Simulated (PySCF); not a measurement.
A GIAO shielding run with PySCF 2.14.0 with density-fitted response routines (density fitting, non-relativistic, gas phase) on SMILES [SiH3]Sc1cccs1, C₄H₆S₂Si:

```
{"job": {"kind": "nmr", "xc": "PBE0", "basis": "pcSseg-1"}, "charge": 0, "multiplicity": 1}
Si     2.659534     1.028344    -0.084641
S      1.428340    -0.277062     1.114073
C     -0.072197    -0.329620     0.219008
C     -1.201562    -0.980759     0.617825
C     -2.259214    -0.857562    -0.309175
C     -1.928232    -0.119536    -1.396793
S     -0.301869     0.447776    -1.318138
H      1.979217     2.313468    -0.176705
H      2.837205     0.403838    -1.389150
H      3.870703     1.062887     0.715415
H     -1.262467    -1.524418     1.542322
H     -3.227585    -1.302323    -0.164701
H     -2.526260     0.135454    -2.248317
```

Hardware: 1 thread of an Arm Neoverse V2, shared host. The job also computes population analyses, field gradients, ring-centre shieldings.

Problem. How large is the calculation?

Solution. 76 electrons, 170 basis functions and 951 auxiliary functions.

Problem. How long does it take?

Solution. 22 s of wall time, with 14 SCF cycles and 5 response iterations. Times on a shared host scatter by some tens of per cent.
